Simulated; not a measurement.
Two isomers of C2H6BFSi: A = `B[C@@H]1C[Si@@H]1F`, B = `B/C=C(\F)[SiH3]`.

Isolated molecules relaxed with PBE0-D4/def2-TZVP; ΔE leaves out vibrations. CCSD(T)/CBS is the MP2 limit (def2-TZVPP, def2-QZVPP) plus CCSD(T) − MP2 in def2-TZVPP, frozen cores. DFT in def2-TZVPP. B3LYP here is the variant with VWN-RPA as its local correlation; programs differ in this.

A:

```xyz
11

B     0.8537    1.3720   -0.0714
C    -0.2361    0.4697   -0.5677
C    -1.2386   -0.2859    0.3643
Si    0.2750   -1.2262    0.0752
F     1.3566   -1.4233    1.2223
H     1.5786    1.9148   -0.8540
H     1.0528    1.4999    1.1053
H    -0.4658    0.4309   -1.6312
H    -1.3815    0.1832    1.3334
H    -2.1695   -0.5907   -0.1020
H     0.3748   -2.3445   -0.8742
```

B:

```xyz
11

B    -0.400    2.002    1.129
C     0.224    0.901    0.264
C    -0.319   -0.308    0.055
F    -1.492   -0.630    0.620
Si    0.392   -1.709   -0.994
H     0.164    3.049    1.254
H    -1.444    1.827    1.681
H     1.174    1.053   -0.242
H    -0.573   -2.040   -2.072
H     1.678   -1.243   -1.563
H     0.595   -2.900   -0.132
```

Which is lower in electronic energy at CCSD(T)/CBS, and by how much? (An estimate is asked.)

Computed: A, by 194.9 kJ/mol.

Give E(B) − E(A) in kJ/mol with CCSD/def2-TZVPP, r2SCAN-D4, B3LYP, B3LYP-D4, PBE0-D4, HF/def2-TZVPP, ωB97M-V. (Best estimate.)

The calculation gave: CCSD/def2-TZVPP 187.6, r2SCAN-D4 195.0, B3LYP 169.5, B3LYP-D4 171.9, PBE0-D4 196.2, HF/def2-TZVPP 154.1, ωB97M-V 193.1. None reverses the order clearly.

Largest T1 diagnostic: 0.013.

From PBE to PBE0 (25 % exact exchange), in def2-TZVPP and without D4, E(B) − E(A) moves by +11.0 kJ/mol. In def2-TZVPP, CCSD(T) changes the Hartree–Fock value by +33.8 kJ/mol (the triples alone add +0.3 kJ/mol) and MP2 changes it by +55.4 kJ/mol.

Wall-clock times of runs on species here (11 atoms): PBE0-D4/def2-TZVPP single point (2 runs), 3.3 to 4.6 s each; r2SCAN-D4/def2-TZVPP single point (2 runs), 4.4 to 8 s each; B3LYP-D4/def2-TZVPP single point (2 runs), 6 to 7 s each; MP2/def2-QZVPP single point (2 runs), 33 to 35 s each; PBE0-D4/def2-TZVP relaxation (2 runs), 20 to 58 s each; CCSD(T)/def2-TZVPP single point (2 runs), 92 s to 3.3 min each. They ran on 4 threads of Arm Neoverse N1 or Intel Xeon Platinum 8259CL. The hosts were shared with other jobs. The program was a development build.
